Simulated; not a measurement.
The numbers below are computed, except where a source is named.
All-electron atom: Hf10+ in [Kr] 4d10 4f12 5s1.75 5p2 6s0.25 (fractional occupations, a model configuration).

Level of theory: Dirac Kohn-Sham, PBE, spin-unpolarised, spherical densities, finite nucleus; open shells fill j = l - 1/2 first; Fermi nuclear charge, rms radius 5.347 fm (a radial shooting solver on a logarithmic mesh with Libxc functionals).

Energy parts (eV):
| part | energy |
|---|---|
| total | -409920.43 |
| kinetic | 458488.66 |
| electron-nucleus | -1009506.94 |
| Hartree | 149345.47 |
| exchange-correlation | -8247.63 |

Orbitals (lengths in bohr, moments of r in powers of bohr):
orbital  occ.  eigenvalue (eV)       <r^4>   <1/r>
1s1/2       2        -65363.83   6.627e-07   83.78
2s1/2       2        -11324.73   0.0001002   20.31
2p1/2       2        -10826.38  0.00006067   20.28
2p3/2       4        -9634.495  0.00008642   17.23
3s1/2       2        -2722.210    0.003731   7.451
3p1/2       2        -2500.791    0.003309   7.368
3p3/2       4        -2245.313    0.004301   6.582
3d3/2       4        -1869.816    0.002951   6.472
3d5/2       6        -1814.089    0.003198   6.284
4s1/2       2        -692.6425     0.08770   3.134
4p1/2       2        -601.6645     0.09616   3.026
4p3/2       4        -542.6058      0.1244   2.755
4d3/2       4        -392.6048      0.1589   2.546
4d5/2       6        -381.6521      0.1719   2.481
4f5/2       6        -194.2876      0.3751   2.073
4f7/2       6        -192.2768      0.3911   2.049
5s1/2    1.75        -226.1998       1.970   1.316
5p1/2       2        -196.1925       2.559   1.224
5p3/2       0        -184.5691       3.169   1.143
5d3/2       0        -139.1705       5.764  0.9766
5d5/2       0        -137.3201       6.087  0.9610
5f5/2       0         -90.1038       18.70  0.7362
5f7/2       0         -89.7892       19.02  0.7336
6s1/2    0.25        -111.5743       23.58  0.6921
6p1/2       0         -99.9842       30.89  0.6486
6p3/2       0         -95.9704       36.09  0.6194
7s1/2       0         -66.7299       156.5  0.4361

The highest occupied level is 6s1/2 at -111.57 eV. The configuration is held as typed, so some empty levels lie below it. Summed over all electrons, <r^2> = 17.32 bohr^2, which gives a Langevin (diamagnetic) susceptibility term of -13.7 x 10^-6 cm^3/mol. The density falls to 0.001 e/bohr^3 at r = 2.64 bohr. The electron density at the nucleus is 1.209e+06 e/bohr^3.

Timing: the run behind this took 0.22 s on one thread (processor not recorded).
